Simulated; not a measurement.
Fr2+, 85 electrons, occupied as [Hg] 6p5. Method: non-relativistic Kohn-Sham, SOGGA, spin-unpolarised, spherical densities, point nucleus; relativity is left out, which matters for an element this heavy; computed with a radial shooting solver on a logarithmic mesh with Libxc functionals.

Local quantities along the radius. ELF = 1/(1 + alpha^2) is the electron localisation function; alpha = (tau - tau_W)/tau_unif compares the Pauli kinetic energy density with that of the uniform gas.

r (bohr)	ELF	alpha
0.0007754	0.999	0.02380
0.001051	0.999	0.02538
0.001413	0.999	0.02762
0.0019	0.999	0.03096
0.002575	0.999	0.03628
0.003461	0.998	0.04472
0.004654	0.997	0.05924
0.006257	0.993	0.08639
0.00848	0.980	0.1447
0.0114	0.929	0.2764
0.01533	0.740	0.5927
0.02077	0.415	1.187
0.02793	0.348	1.369
0.03755	0.566	0.8751
0.05089	0.711	0.6377
0.06842	0.555	0.8960
0.09199	0.382	1.272
0.1237	0.599	0.8179
0.1676	0.633	0.7607
0.2254	0.316	1.471
0.303	0.594	0.8260
0.4106	0.700	0.6552
0.5521	0.309	1.495
0.7422	0.528	0.9460
1.006	0.682	0.6822
1.352	0.312	1.484
1.818	0.500	1.000
2.445	0.794	0.5095
3.313	0.560	0.8857
4.455	0.078	3.433
5.989	0.001	28.64

On this mesh the ELF has minima near r = 0.024, 0.092, 0.23, 0.64, 1.6 bohr, which separate the shells, and maxima near 0.051 (0.71), 0.14 (0.68), 0.35 (0.72), 0.86 (0.71), 2.4 (0.79).

Time and hardware: the calculation behind this took 0.18 s of wall time on one thread (processor not recorded).
